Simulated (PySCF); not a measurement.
A series of related compounds: `CO[C@H](C)C#P`, C₄H₇OP; `InChI=1S/C4H9PSi/c1-6(2,3)4-5/h1-3H3`; `InChI=1S/C5H9P/c1-5(2)3-4-6/h5H,3H2,1-2H3`; `FC(F)(F)CC#P`, C₃H₂F₃P; `C=CCC#P`, C₄H₅P.

How the numbers were obtained: GFN2-xTB structure, GIAO PBE0/pcSseg-1 shieldings, in PySCF 2.14.0 with density-fitted response routines (averaged over atoms made equivalent by symmetry, fast rotation or ring inversion, non-relativistic, in vacuum, a single conformation).

References, each an isolated molecule treated in the same way: $^{31}$P (σref 318.38) vs H3PO4.

Question: How does the $^{31}$P shift change along the series?

Answer: 
| compound | change | δ (ppm) | HOMO–LUMO gap (eV) |
| --- | --- | --- | --- |
| CO[C@H](C)C#P | CH2CF3 replaced by CH(CH3)OCH3 | 9.0 | 6.26 |
| C[Si](C)(C)C#P | CH2CF3 replaced by SiMe3 | 166.6 | 6.21 |
| CC(C)CC#P | CH2CF3 replaced by iBu | -17.0 | 6.47 |
| FC(F)(F)CC#P | base | 2.8 | 6.45 |
| C=CCC#P | CH2CF3 replaced by allyl | -12.9 | 6.33 |

Run times: 5 timed runs behind this (PBE0/pcSseg-1 NMR shielding; inputs of 9 to 15 atoms) took 12 to 37 s of wall time each (median 15 s), on one thread of various Arm Neoverse processors (where recorded). Some hosts were shared with other jobs.
